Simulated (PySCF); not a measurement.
## Spin states and ions at one geometry of [Re(Cp)(CO)2]2+

PySCF 2.14.0, UKS r2SCAN, Re def2-SVP with ECP60, C def2-SVP, H def2-SVP, O def2-SVP; non-relativistic Hamiltonian with scalar-relativistic core potentials where named; density fitting; no spin-orbit coupling; singlets restricted, open shells unrestricted. The geometry is relaxed for charge +2, triplet, vacuum:

```xyz
15

Re    0.0000   -0.2167   -0.1497
C     0.0000    1.1356    1.5710
C    -1.1821    0.3114    1.7490
C    -0.7269   -1.0114    1.9418
C     0.7269   -1.0114    1.9418
C     1.1821    0.3114    1.7490
H     0.0000    2.2187    1.3863
H    -2.2218    0.6534    1.7366
H    -1.3608   -1.8994    2.0517
H     1.3608   -1.8994    2.0517
H     2.2218    0.6534    1.7366
C     1.4806    0.0960   -1.5511
O     2.3372    0.2812   -2.2626
C    -1.4806    0.0960   -1.5511
O    -2.3372    0.2812   -2.2626
```

Energies count from the relaxed state; an electron taken off or put on is at rest in vacuum. Charges and spins are Mulliken's.

```json
{"state": "charge +2, triplet, vacuum", "energy (eV)": "0.00", "spin squared": "2.03", "charge on Re1 (e)": "0.60", "spin on Re1 (e)": "2.09", "dipole about the centre of mass (D)": "3.88"}
{"state": "charge +2, singlet, vacuum", "energy (eV)": "1.25", "spin squared": "0.00", "charge on Re1 (e)": "0.60", "spin on Re1 (e)": "0.00", "dipole about the centre of mass (D)": "3.98"}
{"state": "charge +2, quintet, vacuum", "energy (eV)": "1.33", "spin squared": "6.02", "charge on Re1 (e)": "0.76", "spin on Re1 (e)": "3.30", "dipole about the centre of mass (D)": "3.01"}
{"state": "charge +2, septet, vacuum", "energy (eV)": "6.27", "spin squared": "12.04", "charge on Re1 (e)": "0.80", "spin on Re1 (e)": "3.98", "dipole about the centre of mass (D)": "4.76"}
{"state": "charge +3, doublet, vacuum", "energy (eV)": "19.56", "spin squared": "1.75", "charge on Re1 (e)": "0.83", "spin on Re1 (e)": "1.11", "dipole about the centre of mass (D)": "4.41"}
{"state": "charge +3, quartet, vacuum", "energy (eV)": "18.89", "spin squared": "3.81", "charge on Re1 (e)": "0.86", "spin on Re1 (e)": "3.00", "dipole about the centre of mass (D)": "4.23"}
{"state": "charge +1, quartet, vacuum", "energy (eV)": "-12.22", "spin squared": "3.77", "charge on Re1 (e)": "0.46", "spin on Re1 (e)": "2.55", "dipole about the centre of mass (D)": "3.25"}
```

Q: What does the state charge +1, doublet, vacuum give?

A: energy (eV) -12.77, spin squared 0.76, charge on Re1 (e) 0.36, spin on Re1 (e) 1.03, dipole about the centre of mass (D) 3.15.

With an electron taken off (quartet, the lower of the two states computed) the charges change, summed by element, by Re +0.26 e, C +0.25 e, H +0.25 e, O +0.24 e. The vertical ionisation energy is 18.89 eV, against −ε(HOMO) = 16.41 eV over both spins of the relaxed state. The level lies 2.5 eV too high, as is usual for semilocal functionals and global hybrids, which keep a self-interaction error.

With an electron put on (doublet, the lower of the two states computed) the charges change, summed by element, by Re -0.25 e, C -0.27 e, H -0.27 e, O -0.21 e. The vertical electron affinity is 12.77 eV, against −ε(LUMO) = 15.10 eV over both spins of the relaxed state.

Open shells may have lower solutions than those found. Strongly mixed with higher spins, so no pure states, and their order against close states isn't settled: charge +3, doublet, vacuum. A restricted singlet can lie too high where a spin-broken solution exists, which wasn't tested: charge +2, singlet, vacuum.

No frequency check is given that shows the relaxed geometry to be a minimum.

Time and hardware: 8 timed runs behind this (inputs of 15 atoms) took 10 s to 7.9 min of wall time each (median 23 s), on 4 threads of Arm Neoverse V2. The hosts were shared with other jobs.
